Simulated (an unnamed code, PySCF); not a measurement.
Al2(mu-Cl)2(Me)4 (C4H12Al2Cl2), SMILES [CH3][Al]([CH3])[Cl].[CH3][Al]([CH3])[Cl] (of the two monomers; the molecule is their bridged dimer), neutral, multiplicity 1. Atoms are numbered in the order given.

```xyz
20

Al     1.6500     0.0000     0.0014
Al    -1.6500     0.0000     0.0014
Cl     0.0000    -1.6460    -0.0088
C      2.4796     0.0000     1.7603
H      3.1191     0.8876     1.8997
H      1.7299     0.0000     2.5673
H      3.1191    -0.8876     1.8997
C      2.5027     0.0000    -1.7464
H      3.1441     0.8876    -1.8773
H      3.1441    -0.8876    -1.8773
H      1.7637     0.0000    -2.5632
Cl     0.0000     1.6460    -0.0088
C     -2.4796     0.0000     1.7603
H     -3.1191     0.8876     1.8997
H     -3.1191    -0.8876     1.8997
H     -1.7299     0.0000     2.5673
C     -2.5027     0.0000    -1.7464
H     -3.1441     0.8876    -1.8773
H     -1.7637     0.0000    -2.5632
H     -3.1441    -0.8876    -1.8773
```
Charge 0, spin multiplicity 1.

Coordinates come from a PBE0-D3(BJ)/def2-SVP optimisation. The isomer is the one that the SMILES or the coordinates give; other isomers of the formula were not compared.

Vertical ionisation energy (IE) and electron affinity (EA) in eV. Rows of orbital energies are one-electron estimates. Where ΔSCF, EOM or ADC give a negative EA the extra electron is unbound and the value depends on the basis.

| level | IE | EA |
|---|---|---|
| −ε(HOMO), −ε(LUMO), M06-2X/def2-SVP (PySCF) | 8.83 | -1.04 |
| −ε(HOMO), −ε(LUMO), PBE/def2-SVP (PySCF) | 6.34 | 0.36 |
| ΔSCF, PBE0/def2-SVPD (unnamed code), final states of multiplicity 2 and 2 | 9.25 | -0.73 |
| ΔSCF, PBE/def2-SVPD (unnamed code), final states of multiplicity 2 and 2 | [?] | [?] |

**Question.** Complete the blanks. (An estimate is asked for; the answer gives what the named calculation found.)

**Answer.** 
- ΔSCF, PBE/def2-SVPD (unnamed code), final states of multiplicity 2 and 2, IE: 8.66
- ΔSCF, PBE/def2-SVPD (unnamed code), final states of multiplicity 2 and 2, EA: -0.52

**Question.** What vertical singlet–triplet gap does ΔSCF give with PBE0/def2-SVPD (unnamed code) and with PBE/def2-SVPD (unnamed code)? (The exact figures need the calculation; the answer reports its results.)

**Answer.** 6.53 and 5.73 eV (triplet above singlet where positive).
